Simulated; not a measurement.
Harmonic frequencies (cm⁻¹) at PBE0-D4/def2-TZVP from the program: 57, 119, 158, 330, 355, 473, 524, 575, 620, 633, 751, 909, 932, 952, 1045, 1152, 1248, 1337, 1421, 2229, 2238, 2252, 3121, 3802.

Each molecule was computed in one conformer, which needn't be the lowest.

(1) Which molecule is it?
A. `CO[SiH](F)S`
B. `CC(N)=S`
C. `NCC=C=O`
D. `OC(F)S[SiH3]`

Results:

(1) D.

Wall-clock times of runs on species here: PBE0-D4/def2-TZVP vibrational analysis (4 runs), 1.7 to 2.8 min each. They ran on 2 to 4 threads of various Arm Neoverse and Intel Xeon processors. Shared hosts; development build.
